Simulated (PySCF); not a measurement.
**Dy(II) with different ligands**

Computed with PySCF 2.14.0, PBE0, def2-SVP on the ligands, density fitting, scalar-relativistic core potentials, no spin-orbit coupling, vacuum. The metal has lcecp-0-SVP with ECP56. Each complex is relaxed within the symmetry of a template of the same shape. Distances are means of the shortest metal–ligand contacts, charges and spins Mulliken's; removal energies are rigid, with the ligand's formal charge and no counterpoise, so too large; for an anion taken off a cation in vacuum most of it is the attraction of opposite charges, and multiply charged cations can part far more cheaply with an electron moved from ligand to metal. lcecp potentials hold a fixed number of 4f electrons in the core, out of states, spins and gaps.

| complex | point group | M–first ligand (Å) | charge on M (e) | dipole (D) | removal of one first-named ligand (eV) | strongest infrared band, degenerate modes summed (cm⁻¹) | unstable modes (below −25 cm⁻¹) |
| --- | --- | --- | --- | --- | --- | --- | --- |
| DyF2 | C2v | 2.096 | 1.06 | 6.10 | 9.95 | 505 | 0 |
| Dy(CN)2 | C2v | 2.496 | 1.02 | 6.16 | 7.30 | 313 | 0 |
| Dy(NH2)2 | nearly C2v | 2.274 | 0.72 | 4.95 | 9.26 | 459 | 0 |
| DyBr2 | C2v | 2.759 | 0.85 | 1.82 | 7.41 | 219 | 0 |
| DyH2 | C2v | 2.148 | 0.38 | 6.32 | 8.25 | 1197 | 0 |
| DyCl2 | C2v | 2.591 | 0.83 | 4.74 | 8.17 | 305 | 0 |

**Question.** A further member has point group D3, M–first ligand (Å) 2.404, charge on M (e) 0.72, dipole (D) 0.08, removal of one first-named ligand (eV) 7.25, strongest infrared band, degenerate modes summed (cm⁻¹) 2266, unstable modes (below −25 cm⁻¹) 0. Which complex is it?

**Answer.** Dy(BH4)2. Other answers can fit too; this one was computed.

Moved off a saddle point of the template and relaxed again: Dy(NH2)2. One start shape was tried for each, so a minimum needn't be the lowest isomer. Oxidation states forced by the potential, rare, strongly oxidising or of another configuration in reality: DyF2, Dy(CN)2, Dy(NH2)2, DyBr2, Dy(BH4)2, DyH2, DyCl2.

Run times: 28 timed runs behind this (inputs of 3 to 11 atoms) took 0.2 to 94 s of wall time each (median 8.2 s), on 2 threads of Arm Neoverse V1 or Arm Neoverse V2. The hosts were shared with other jobs, which can slow a run.
